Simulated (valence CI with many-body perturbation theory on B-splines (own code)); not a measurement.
# Level structure of Og¹¹¹⁺

Level of theory: valence CI with perturbative core correlation (CI+MBPT): five valence electrons over a frozen Dirac-Fock core [He], radial functions for each j: 9 s, 9 p, 8 d, 6 f, 3 g, 1 h, with the one-electron correlation potential Σ1, the two-electron term Σ2, the three-electron term Σ3, Breit, model QED; selected CI, second order for the rest, scaled by the run's own slope (own B-spline code, finite nucleus).

No measured spectrum was set against this ion. As an estimate, large intervals hold to a few tenths of a per cent, small ones and those within an open d or f shell to about a per cent. Among the levels kept, up to 2300 cm⁻¹ of a level comes from second order outside the variational space, and about a tenth of that is noise between levels of different J, which matters for small intervals. The start configuration was taken from a lighter ion of the sequence.

Levels 1 to 41 of 41, with energies above the lowest level, (2s^2 2p1/2^2 2p3/2) J=3/2. "Leading %" is the weight of the configuration and term that name the level; weights of strongly mixed levels are sums over their largest components and can fall short, so below about 35 % the name and the second component can differ from the true leading terms, or belong to a minority configuration. In the jj column 3d3/2^4 stands for four electrons in 3d with j = 3/2. Lifetimes count E1, E2, E3, M1 and M2 decay at the calculated energies, and are blank where another channel may lead or the interval is too uncertain; long ones can be off by a factor of two.

| No. | Configuration | Term | J | E (eV) | Leading % | g | Leading jj | Lifetime |
| --- | --- | --- | --- | --- | --- | --- | --- | --- |
| 1 | 2s2 2p3 | 2P° | 3/2 | 0 | 50 | 1.240 | 2s^2 2p1/2^2 2p3/2 (100 %) |  |
| 2 | 2s2 2p3 | 4S° | 3/2 | 15145 | 56 | 1.385 | 2s^2 2p1/2 2p3/2^2 (100 %) | 40.0 fs |
| 3 | 2s2 2p3 | 2D° | 5/2 | 15151 | 100 | 1.090 | 2s^2 2p1/2 2p3/2^2 (100 %) | 184 fs |
| 4 | 2s2 2p3 | 2P° | 1/2 | 15280 | 100 | 0.500 | 2s^2 2p1/2 2p3/2^2 (100 %) | 73.9 fs |
| 5 | 2s 2p4 | 4P | 5/2 | 15659 | 67 | 1.361 | 2s 2p1/2^2 2p3/2^2 (100 %) | 1.70 fs |
| 6 | 2s 2p4 | 2S | 1/2 | 15883 | 66 | 1.851 | 2s 2p1/2^2 2p3/2^2 (100 %) | 528 as |
| 7 | 2s 2p4 | 2P | 3/2 | 15888 | 55 | 1.116 | 2s 2p1/2^2 2p3/2^2 (100 %) | 270 as |
| 8 | 2s2 2p2 3s | 4P | 1/2 | 20481 | 45 | 1.940 | 2s^2 2p1/2^2 3s (100 %) | 345 as |
| 9 | 2s2 2p2 3p | 2P° | 1/2 | 20643 | 48 | 0.598 | 2s^2 2p1/2^2 3p1/2 (100 %) | 23.9 fs |
| 10 | 2s2 2p2 3p | 2P° | 3/2 | 25105 | 37 | 1.292 | 2s^2 2p1/2^2 3p3/2 (100 %) | 3.10 fs |
| 11 | 2s2 2p2 3d | 2D | 3/2 | 25257 | 44 | 0.756 | 2s^2 2p1/2^2 3d3/2 (100 %) | 511 as |
| 12 | 2s2 2p2 3d | 2D | 5/2 | 26081 | 38 | 1.162 | 2s^2 2p1/2^2 3d5/2 (100 %) | 98.2 as |
| 13 | 2s2 2p3 | 2P° | 3/2 | 30551 | 50 | 1.235 | 2s^2 2p3/2^3 (99 %) | 10.5 fs |
| 14 | 2s 2p4 | 4P | 3/2 | 30923 | 88 | 1.548 | 2s 2p1/2 2p3/2^3 (100 %) | 537 as |
| 15 | 2s 2p4 | 2D | 5/2 | 30950 | 67 | 1.209 | 2s 2p1/2 2p3/2^3 (100 %) | 544 as |
| 16 | 2s 2p4 | 2D | 3/2 | 31121 | 59 | 0.909 | 2s 2p1/2 2p3/2^3 (100 %) | 229 as |
| 17 | 2s 2p4 | 2P | 1/2 | 31127 | 66 | 1.286 | 2s 2p1/2 2p3/2^3 (100 %) | 227 as |
| 18 | 2p5 | 2P° | 3/2 | 31716 | 99 | 1.238 | 2p1/2^2 2p3/2^3 (99 %) | 184 as |
| 19 | 2s2 2p2 4s | 4P | 1/2 | 32195 | 45 | 1.969 | 2s^2 2p1/2^2 4s (100 %) | 534 as |
| 20 | 2s2 2p2 4p | 2P° | 1/2 | 32253 | 48 | 0.630 | 2s^2 2p1/2^2 4p1/2 (100 %) | 825 as |
| 21 | 2s2 2p2 4p | 2P° | 3/2 | 34081 | 37 | 1.310 | 2s^2 2p1/2^2 4p3/2 (100 %) | 3.91 fs |
| 22 | 2s2 2p2 4d | 2D | 3/2 | 34141 | 44 | 0.775 | 2s^2 2p1/2^2 4d3/2 (100 %) | 767 as |
| 23 | 2s2 2p2 4d | 2D | 5/2 | 34495 | 38 | 1.179 | 2s^2 2p1/2^2 4d5/2 (100 %) | 224 as |
| 24 | 2s2 2p2 4f | 2F° | 5/2 | 34514 | 43 | 0.835 | 2s^2 2p1/2^2 4f5/2 (100 %) | 417 as |
| 25 | 2s2 2p2 4f | 2F° | 7/2 | 34671 | 39 | 1.122 | 2s^2 2p1/2^2 4f7/2 (100 %) | 440 as |
| 26 | 2s2 2p2 3s | 4P | 3/2 | 35692 | 88 | 1.603 | 2s^2 2p1/2 2p3/2 3s (100 %) | 605 as |
| 27 | 2s2 2p2 3s | 2D | 5/2 | 35696 | 66 | 1.231 | 2s^2 2p1/2 2p3/2 3s (100 %) | 546 as |
| 28 | 2s2 2p2 3s | 2P | 1/2 | 35711 | 67 | 1.248 | 2s^2 2p1/2 2p3/2 3s (100 %) | 262 as |
| 29 | 2s2 2p2 3s | 2D | 3/2 | 35716 | 64 | 0.868 | 2s^2 2p1/2 2p3/2 3s (100 %) | 274 as |
| 30 | 2s2 2p2 3p | 4D° | 3/2 | 35836 | 51 | 1.055 | 2s^2 2p1/2 2p3/2 3p1/2 (100 %) | 22.8 fs |
| 31 | 2s2 2p2 3p | 4P° | 1/2 | 35836 | 50 | 1.693 | 2s^2 2p1/2 2p3/2 3p1/2 (100 %) | 21.2 fs |
| 32 | 2s2 2p2 3p | 2F° | 5/2 | 35836 | 51 | 0.964 | 2s^2 2p1/2 2p3/2 3p1/2 (100 %) | 26.5 fs |
| 33 | 2s2 2p2 3p | 2P° | 3/2 | 35982 | 42 | 1.237 | 2s^2 2p1/2 2p3/2 3p1/2 (96 %) | 6.01 fs |
| 34 | 2s 2p3 3s | 4P° | 5/2 | 36137 | 50 | 1.502 | 2s 2p1/2^2 2p3/2 3s (100 %) | 680 as |
| 35 | 2s 2p3 3s | 2P° | 3/2 | 36211 | 34 | 1.336 | 2s 2p1/2^2 2p3/2 3s (98 %) | 282 as |
| 36 | 2s 2p3 3p | 2D | 5/2 | 36306 | 28 | 1.235 | 2s 2p1/2^2 2p3/2 3p1/2 (100 %) | 189 as |
| 37 | 2s 2p3 3p | 4P | 3/2 | 36319 | 30 | 1.556 | 2s 2p1/2^2 2p3/2 3p1/2 (100 %) | 460 as |
| 38 | 2s 2p3 3s | 2P° | 1/2 | 36341 | 44 | 0.797 | 2s 2p1/2^2 2p3/2 3s (100 %) | 170 as |
| 39 | 2s 2p3 3s | 2P° | 3/2 | 36377 | 42 | 1.315 | 2s 2p1/2^2 2p3/2 3s (98 %) | 275 as |
| 40 | 2s 2p3 3p | 2P | 1/2 | 36494 | 37 | 1.242 | 2s 2p1/2^2 2p3/2 3p1/2 (100 %) | 129 as |
| 41 | 2s 2p3 3p | 2D | 3/2 | 36495 | 37 | 0.917 | 2s 2p1/2^2 2p3/2 3p1/2 (100 %) | 178 as |

The ionisation energy to 2s2 2p2 3P_0 of the next ion comes out as 45453 eV. All 41 levels together are meant to be complete up to 37270 eV.

Time and hardware: the run behind this took 29 s on one thread of Intel Xeon Platinum 8259CL (Skylake/Cascade Lake). The host was shared, so the time is rough.
